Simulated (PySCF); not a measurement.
Steps of a relaxation of [ThON]−

[ThON]− (singlet; a saddle point, relaxed within its symmetry). PySCF 2.14.0, RKS PBE, Th Stuttgart RSC 1997 with ECP60, O def2-SVP, N def2-SVP; non-relativistic Hamiltonian with scalar-relativistic core potentials where named; density fitting; no spin-orbit coupling. Origin of the start: template. Columns: position (Å) and force (eV/Å). Energies are counted from the last step; some of the 5 steps are shown. Forces carry noise of the integration grid, about 0.01 to 0.03 eV/Å.

Run from Python with OMP_NUM_THREADS=2. Where DIIS fails, smearing, a level shift and second-order steps follow.
It took 55 s on 2 threads of Arm Neoverse V2, on a shared host, from the converged density of the start.

```xyz
3
step 0  E = 0.580 eV
Th    0.0000    0.0000   -0.0155     0.00    0.00   -1.76
O     0.0000    0.0000    1.8093     0.00    0.00    5.52
N     0.0000    0.0000   -1.8090     0.00    0.00   -3.76
```

```xyz
3
step 1  E = 0.024 eV
Th    0.0000    0.0000   -0.0304     0.00    0.00   -0.83
O     0.0000    0.0000    1.9216     0.00    0.00    1.09
N     0.0000    0.0000   -1.9065     0.00    0.00   -0.26
```

```xyz
3
step 3  E = 0.000 eV
Th    0.0000    0.0000   -0.0427     0.00    0.00   -0.05
O     0.0000    0.0000    1.9528     0.00    0.00    0.03
N     0.0000    0.0000   -1.9254     0.00    0.00    0.02
```

Problem. Where does the relaxation end?

Solution. It converges at step 4 in C∞v:
```xyz
3
step 4  E = 0
Th    0.0000    0.0000   -0.0433
O     0.0000    0.0000    1.9535
N     0.0000    0.0000   -1.9255
```

Problem. How did the contacts change?

Solution. 
```tsv
contact	start (Å)	end (Å)
Th1–O2 (O)	1.825	1.997
Th1–N3 (N)	1.793	1.882
```
